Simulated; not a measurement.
Fm3+, 97 electrons, occupied as [Rn] 5f10.5 6d0.5 (fractional occupations, a model configuration). All-electron calculation, scalar-relativistic Kohn-Sham, PBE, spin-polarised, spherical densities, finite nucleus; open shells are filled with parallel spins first (spin-orbit coupling, left out, can overturn this in heavy ions); Fermi nuclear charge, rms radius 5.89 fm (estimated from 0.836 A^(1/3) + 0.57 fm). Program: a radial shooting solver on a logarithmic mesh with Libxc functionals.

X-ray form factor f0, the Fourier transform of the density (f0(0) = 97):

sin(theta)/lambda (1/angstrom)  f0 (electrons)
0.05                                    96.102
0.1                                     93.567
0.15                                    89.803
0.2                                     85.311
0.25                                    80.550
0.3                                     75.857
0.4                                     67.380
0.5                                     60.393
0.6                                     54.664
0.8                                     45.776
1                                       39.167
1.25                                    32.894
1.5                                     27.876
2                                       20.254

Timing: the calculation behind this needed 0.37 s (wall time) on one thread (processor not recorded).
